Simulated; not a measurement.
A single point on C3H9Al (`C[CH2][AlH][CH3]`).

```yaml
crystal:
  periodic: [false, false, false]
  atoms:
    - {symbol: C, position_ang: [-0.971030, 1.309656, -0.736327]}
    - {symbol: C, position_ang: [-0.190149, 1.221748, 0.573584]}
    - {symbol: Al, position_ang: [0.735392, -0.468448, 0.943294]}
    - {symbol: C, position_ang: [0.677632, -1.988648, -0.284209]}
    - {symbol: H, position_ang: [-0.323401, 1.155665, -1.604096]}
    - {symbol: H, position_ang: [-1.754227, 0.548296, -0.791916]}
    - {symbol: H, position_ang: [-1.457626, 2.281289, -0.866990]}
    - {symbol: H, position_ang: [0.559145, 2.024078, 0.625293]}
    - {symbol: H, position_ang: [-0.852571, 1.425544, 1.426564]}
    - {symbol: H, position_ang: [1.564875, -0.601527, 2.300264]}
    - {symbol: H, position_ang: [0.095165, -1.795478, -1.188338]}
    - {symbol: H, position_ang: [0.248640, -2.868083, 0.209123]}
    - {symbol: H, position_ang: [1.688554, -2.278792, -0.591446]}
basis:
  gaussian: {orbitals: def2-TZVPP}
hamiltonian: {xc: pbe}
correlation: {method: rpa}
```

```sh
$ dft run in.yaml --threads 4 --pin off --events-out ev --progress --plain
```

Output, abridged:

```
Functional definition: PBE
1490 factors; integrals over basis functions are off by at most 1.1e-3 eV
mean field evaluation 1: about -9825.7621 eV, gradient 9.6e1 eV
mean field evaluation 2: about -9825.7554 eV, gradient 9.6e1 eV
mean field evaluation 4: about -9846.5659 eV, gradient 1.9e1 eV
mean field evaluation 8: about -9847.6315 eV, gradient 6.1e-1 eV
mean field evaluation 16: about -9847.6323 eV, gradient 1.4e-4 eV
mean field -9847.63227301 eV, -361.8938110681 hartree, gradient 4.2e-6 eV, S^2 0.000000; 2 other end points of the search recorded, 0 dependent functions left out
8 core orbitals not correlated: weight in the atoms' cores, before any rotation towards them, 1.000 or more for the frozen orbitals, at most 0.000 for the correlated occupied ones
reference -9817.03421018 eV, -360.7693529992 hartree; 12, 12 occupied and 241, 241 virtual orbitals, 1490 factors
Total energy: -9846.77848107 eV, -361.8624347931 hartree
```

It took 4.9 s on 4 threads of a server CPU on a shared host, with 0.69 GiB of host memory at the peak.
